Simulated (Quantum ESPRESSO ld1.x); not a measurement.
Values are calculated unless marked as measured or tabulated.
All-electron atom: Br XXX in [He] 2s2 2p2 (the NIST ground configuration). Level of theory: Dirac Kohn-Sham, relativistic LDA (MacDonald-Vosko exchange, VWN5 correlation), spin-unpolarised, spherical densities, point nucleus; open shells are shared between the two j in proportion to 2j + 1 (ld1.x of Quantum ESPRESSO 7.5).

Radial electron density D(r) = 4 pi r^2 rho(r):

r (bohr),D(r) (e/bohr)
0.004723,6.792
0.005862,9.522
0.007333,13.24
0.009101,17.77
0.0113,23.13
0.01402,29.01
0.0174,34.76
0.02159,39.35
0.0268,41.56
0.03353,40.28
0.04161,35.52
0.05165,28.71
0.0641,22.60
0.07955,19.92
0.09873,21.28
0.1225,24.06
0.1533,23.94
0.1903,18.78
0.2361,10.89
0.2931,4.367
0.3637,1.119
0.4514,0.1659
0.5603,0.01255
0.7009,0.0003589

D(r) has 2 maxima, at r = 0.0279, 0.137 bohr, and minima at 0.0815 bohr, inside which lie 2.24 electrons.

Time and hardware: the run behind this took 1.2 s on one thread (processor not recorded).
